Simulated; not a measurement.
Species: Ge26+. Configuration: 1s1.5 2s2 2p2 3s0.5 (fractional occupations, a model configuration).

All-electron calculation, scalar-relativistic Kohn-Sham, revPBE, spin-polarised, spherical densities, point nucleus; open shells are filled with parallel spins first. Program: a radial shooting solver on a logarithmic mesh with Libxc functionals.

Energy parts (eV):
total: -33786.209
kinetic: 34569.758
electron-nucleus: -70583.133
Hartree: 3038.656
exchange-correlation: -811.491

Orbitals (lengths in bohr, moments of r in powers of bohr):
orbital  occ.  eigenvalue (eV)     <r^2>
1s up       1        -12878.27  0.002912
1s down   0.5        -12806.23  0.002915
2s up       1        -2838.757   0.04442
2s down     1        -2807.114   0.04491
2p up       2        -2727.923   0.03357
2p down     0        -2688.194   0.03413
3s up     0.5        -1177.532    0.2400
3s down     0        -1164.469    0.2411
3p up       0        -1140.718    0.2202
3p down     0        -1126.525    0.2218
4s up       0        -640.5680    0.7866

The highest occupied level is 3s up at -1177.5 eV. The configuration is held as typed, so some empty levels lie below it. Summed over all electrons, <r^2> = 0.2808 bohr^2, which gives a Langevin (diamagnetic) susceptibility term of -0.222 x 10^-6 cm^3/mol. The density falls to 0.001 e/bohr^3 at r = 1.01 bohr.

The run behind this took 0.09 s on one thread (processor not recorded).
